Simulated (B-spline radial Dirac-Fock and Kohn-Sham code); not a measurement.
**Compton profile of Mt⁸⁰⁺**

System: the Mt⁸⁰⁺ ion, [Ar] 3d10 4s1 (predicted ground configuration).

The computed values come from an atomic code on a B-spline grid: the impulse approximation on Dirac-Fock orbitals of the configuration average with a finite nucleus. pz is in atomic units of momentum; subshell profiles are per electron, for a selection of subshells; open shells are spread over both j values by their weights.

| pz | J total | J 2s1/2 | J 3d3/2 | J 4s1/2 |
| --- | --- | --- | --- | --- |
| 0 | 0.6398 | 0.0202 | 0.0188 | 0.0724 |
| 0.8 | 0.6378 | 0.0201 | 0.0188 | 0.0709 |
| 1 | 0.6366 | 0.0201 | 0.0188 | 0.0701 |
| 1.2 | 0.6353 | 0.0201 | 0.0188 | 0.0692 |
| 1.4 | 0.6337 | 0.0201 | 0.0188 | 0.0680 |
| 1.6 | 0.6319 | 0.0201 | 0.0188 | 0.0668 |
| 1.8 | 0.6299 | 0.0200 | 0.0188 | 0.0654 |
| 2 | 0.6277 | 0.0200 | 0.0188 | 0.0638 |
| 2.5 | 0.6213 | 0.0199 | 0.0188 | 0.0595 |
| 3 | 0.6140 | 0.0198 | 0.0188 | 0.0546 |
| 4 | 0.5971 | 0.0196 | 0.0188 | 0.0440 |
| 5 | 0.5785 | 0.0193 | 0.0188 | 0.0338 |
| 7 | 0.5407 | 0.0185 | 0.0187 | 0.0183 |
| 10 | 0.4857 | 0.0170 | 0.0184 | 0.0105 |
| 15 | 0.3824 | 0.0137 | 0.0166 | 0.00903 |
| 20 | 0.2763 | 0.0103 | 0.0131 | 0.00387 |
| 30 | 0.1393 | 0.00480 | 0.00581 | 0.00116 |
| 40 | 0.07532 | 0.00189 | 0.00208 | 0.000848 |
| 60 | 0.02721 | 0.000497 | 0.000261 | 0.000111 |
| 100 | 0.007338 | 0.000403 | 9.34e-06 | 3.39e-05 |

J(0) = 0.6398. The 3d5/2 subshell gives the largest part, 18 %.

Mean momentum ⟨p⟩ by subshell (a.u.): 1s1/2 163, 2s1/2 57.7, 2p1/2 73.5, 2p3/2 50.8, 3s1/2 27.9, 3p1/2 32.9, 3p3/2 26.5, 3d3/2 31.4, 3d5/2 29.8, 4s1/2 17.3.
